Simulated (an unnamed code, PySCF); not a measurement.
Species: BH (charge 0, singlet). 
Coordinates optimised at B3LYP-D3(BJ)/def2-TZVP (unnamed code):
```xyz
2

B      0.0000     0.0000    -0.2055
H      0.0000     0.0000     1.0276
```

Total electronic energies in hartree. Frozen core in correlated methods unless marked; unrestricted references for open shells; no spin-orbit coupling. No relativistic terms. Basis-set limits of correlation are two-point, X^-3; Hartree-Fock from the larger set (for Q and 5 zeta extrapolated as (X+1)exp(-9√X)).

| level | program | energy (Eh) |
|---|---|---|
| HF/def2-TZVPP | unnamed code | -25.13041 |
| HF/CBS(cc-pVQZ,cc-pV5Z) | unnamed code | -25.1316 |
| HF-D4/def2-TZVPD | PySCF + dftd4 | -25.13129 |
| PBE0-D4/def2-TZVPD | unnamed code + dftd4 | -25.24775 |
| PBE0/def2-QZVPP | unnamed code | -25.24924 |
| r2SCANh/def2-TZVPD | unnamed code | -25.26356 |
| r2SCAN0/def2-TZVPD | unnamed code | -25.26434 |
| LC-wPBE/def2-TZVPD | unnamed code | -25.26003 |
| wB97X/def2-TZVPD | unnamed code | -25.28514 |
| MP2/6-31G | unnamed code | -25.14680 |
| CCSD/def2-QZVPP | unnamed code | -25.23277 |
| CCSD(T)/6-31G* | unnamed code | -25.19830 |
| CCSD(T)/cc-pVDZ | PySCF | -25.21466 |
| CCSD(T)/cc-pV5Z | unnamed code | -25.23621 |
| CCSD(T)/CBS(cc-pVQZ,cc-pV5Z) | unnamed code | -25.2372 |

Totals of different functionals don't rank their quality; only differences between species are comparable.
